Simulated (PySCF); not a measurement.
## Computed structure and properties of [Ra(H2O)2]2+

System: [Ra(H2O)2]2+ (singlet); start: template (D2d). Method: PySCF 2.14.0, RKS BP86, Ra CRENBL with ECP78, O def2-SVP, H def2-SVP; non-relativistic Hamiltonian with scalar-relativistic core potentials where named; density fitting; no spin-orbit coupling.

Input of the relaxation:

```python
mol = gto.M(atom='''
Ra     0.00000     0.00000    -0.00000
O     -0.00000     0.00000     2.83000
H      0.54450     0.54450     3.42000
H     -0.54450    -0.54450     3.42000
O      0.00000    -0.00000    -2.83000
H      0.54450    -0.54450    -3.42000
H     -0.54450     0.54450    -3.42000''',
    basis={'Ra': 'CRENBL', 'O': 'def2-SVP', 'H': 'def2-SVP'},
    ecp={'Ra': 'CRENBL'},
    charge=2, spin=0)
mf = dft.RKS(mol, xc='B88,P86')
mf.grids.atom_grid = (50, 194)
mf = mf.density_fit()  # fitting sets: Ra AutoAux, O def2-universal-JKFIT, H def2-universal-JKFIT
mf.conv_tol = 1e-08; mf.max_cycle = 55
mf.kernel(dm0)  # dm0: converged density of the start geometry
# quasi-Newton relaxation in Cartesian coordinates to a largest gradient under 0.00045 Eh/bohr, steps kept in the point group
```

Run from Python with OMP_NUM_THREADS=2; the lines above give its settings. Where DIIS fails, smearing, a level shift and second-order steps follow.
It took 13 s on 2 threads of Arm Neoverse V1, on a shared host, from the converged density of the start.

Course of the relaxation:

```csv
step,energy above end (eV),largest force component within the symmetry (eV/Å)
0,0.0488,1.236
1,0.0170,0.288
2,0.0082,0.094
3,0.0031,0.123
4,0.0005,0.091
5,0.0000,0.021
6,0.0000,0.001
```

Relaxed geometry (D2d):

```xyz
7

Ra    0.0000    0.0000    0.0000
O     0.0000    0.0000    2.7432
H     0.5421    0.5421    3.3596
H    -0.5421   -0.5421    3.3596
O     0.0000    0.0000   -2.7432
H     0.5421   -0.5421   -3.3596
H    -0.5421    0.5421   -3.3596
```

| contact | Å |
| --- | --- |
| Ra1–O2 (H2O) | 2.743 |
| Ra1–O5 (H2O) | 2.743 |

On the finer grid (75, 302):

```yaml
HOMO: -16.48 eV
LUMO: -10.45 eV
Dipole_about_the_centre_of_mass: 0.00 D
Set_of_Mulliken_populations_of_Ra1_outside_the_core_potential: s 2.06, p 6.07, d 0.21
D3_BJ_dispersion_energy_not_in_the_energies: -0.155 eV
```

```
atom  Mulliken (e)  Löwdin (e)  spin (e)
 Ra1          1.66        1.57      0.00
  O2         -0.34       -0.09      0.00
  H3          0.26        0.15      0.00
  H4          0.26        0.15      0.00
  O5         -0.34       -0.09      0.00
  H6          0.26        0.15      0.00
  H7          0.26        0.15      0.00
```

On the grid (50, 194), as all that follows. Harmonic modes: 2 unstable but soft, so probably a saddle point, though modes this soft are near the noise (counted below −25 cm⁻¹); lowest -39 cm⁻¹ (negative: unstable), highest 3675 cm⁻¹, zero-point energy 1.270 eV.

Taking off one H2O (charge 0, singlet; the rest: singlet) in vacuum, both parts rigid, costs 1.71 eV; the small basis without counterpoise inflates it. Parting with an electron moved from the ligand to the metal can be far cheaper, even downhill.

Rigid scan of H2O along the line from its metal:

```csv
distance to O2 (Å),energy (eV)
2.44,0.272
2.54,0.104
2.64,0.023
2.74,0.000
2.84,0.017
2.94,0.059
3.14,0.184
```

One start shape was tried, so this needn't be the lowest isomer.
